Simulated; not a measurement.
The californium ion Cf+, configuration [Rn] 5f10 7s1.

All-electron calculation, Dirac Kohn-Sham, Slater X-alpha with alpha = 0.667, spin-unpolarised, spherical densities, point nucleus; open shells fill j = l - 1/2 first. Program: a radial shooting solver on a logarithmic mesh with Libxc functionals.

Energy parts (hartree):
| part | energy |
|---|---|
| total | -33082.5146 |
| kinetic | 42255.3653 |
| electron-nucleus | -87028.6008 |
| Hartree | 12203.6808 |
| exchange | -512.9599 |

Orbitals (lengths in bohr, moments of r in powers of bohr; r(90%) holds 90 % of the orbital's charge):
| orbital | occ. | eigenvalue (hartree) | <r^4> | <r> | r(90%) | <1/r> | small-component weight |
|---|---|---|---|---|---|---|---|
| 1s1/2 | 2 | -4974.360 | 1.383e-07 | 0.01237 | 0.0231 | 138.9 | 1.48e-01 |
| 2s1/2 | 2 | -952.1117 | 0.00001815 | 0.05109 | 0.0813 | 35.60 | 3.54e-02 |
| 2p1/2 | 2 | -919.6870 | 0.00001019 | 0.04100 | 0.0700 | 35.43 | 3.55e-02 |
| 2p3/2 | 4 | -726.0993 | 0.00002159 | 0.05210 | 0.0848 | 24.52 | 2.92e-02 |
| 3s1/2 | 2 | -245.1620 | 0.0006454 | 0.1335 | 0.198 | 12.83 | 1.23e-02 |
| 3p1/2 | 2 | -230.4735 | 0.0005413 | 0.1250 | 0.190 | 12.70 | 1.22e-02 |
| 3p3/2 | 4 | -185.1283 | 0.0009336 | 0.1449 | 0.217 | 9.804 | 1.03e-02 |
| 3d3/2 | 4 | -162.5495 | 0.0005806 | 0.1244 | 0.194 | 9.711 | 1.02e-02 |
| 3d5/2 | 6 | -153.7118 | 0.0006754 | 0.1301 | 0.201 | 9.169 | 9.78e-03 |
| 4s1/2 | 2 | -64.76697 | 0.01270 | 0.2886 | 0.414 | 5.500 | 4.56e-03 |
| 4p1/2 | 2 | -58.04443 | 0.01274 | 0.2859 | 0.415 | 5.380 | 4.46e-03 |
| 4p3/2 | 4 | -45.84032 | 0.02073 | 0.3243 | 0.468 | 4.383 | 3.73e-03 |
| 4d3/2 | 4 | -35.35640 | 0.02092 | 0.3184 | 0.471 | 4.211 | 3.51e-03 |
| 4d5/2 | 6 | -33.16972 | 0.02381 | 0.3295 | 0.486 | 4.020 | 3.35e-03 |
| 4f5/2 | 6 | -19.34298 | 0.02279 | 0.3133 | 0.482 | 3.777 | 3.01e-03 |
| 4f7/2 | 8 | -18.74364 | 0.02423 | 0.3186 | 0.490 | 3.705 | 2.94e-03 |
| 5s1/2 | 2 | -14.89372 | 0.2110 | 0.5892 | 0.831 | 2.489 | 1.57e-03 |
| 5p1/2 | 2 | -12.16015 | 0.2463 | 0.6084 | 0.865 | 2.373 | 1.46e-03 |
| 5p3/2 | 4 | -9.03983 | 0.4074 | 0.6898 | 0.981 | 1.992 | 1.19e-03 |
| 5d3/2 | 4 | -5.07932 | 0.6436 | 0.7584 | 1.10 | 1.771 | 9.76e-04 |
| 5d5/2 | 6 | -4.61719 | 0.7473 | 0.7866 | 1.14 | 1.695 | 9.15e-04 |
| 5f5/2 | 6 | -0.36953 | 7.715 | 1.185 | 1.93 | 1.147 | 4.56e-04 |
| 5f7/2 | 4 | -0.31059 | 10.03 | 1.237 | 2.04 | 1.106 | 4.28e-04 |
| 6s1/2 | 2 | -2.25632 | 5.276 | 1.305 | 1.86 | 1.032 | 3.74e-04 |
| 6p1/2 | 2 | -1.45665 | 8.791 | 1.462 | 2.12 | 0.9095 | 2.96e-04 |
| 6p3/2 | 4 | -0.98111 | 18.37 | 1.745 | 2.55 | 0.7401 | 2.05e-04 |
| 7s1/2 | 1 | -0.32080 | 326.2 | 3.613 | 5.26 | 0.3463 | 4.45e-05 |

The highest occupied level is 5f7/2 at -8.452 eV. For comparison, the ionisation energy in NIST's Atomic Spectra Database is 12.0 eV (semi-empirical). In exact Kohn-Sham theory the highest level is minus the ionisation energy, but local and semilocal functionals leave it too shallow, through self-interaction and a potential that decays too fast; potentials with the right tail come closer.

Beside tabulated values, note that spin-unpolarised runs miss the spin-polarisation part of the exchange energy of open shells.

Timing: the calculation behind this took 0.47 s of wall time on one thread (processor not recorded).
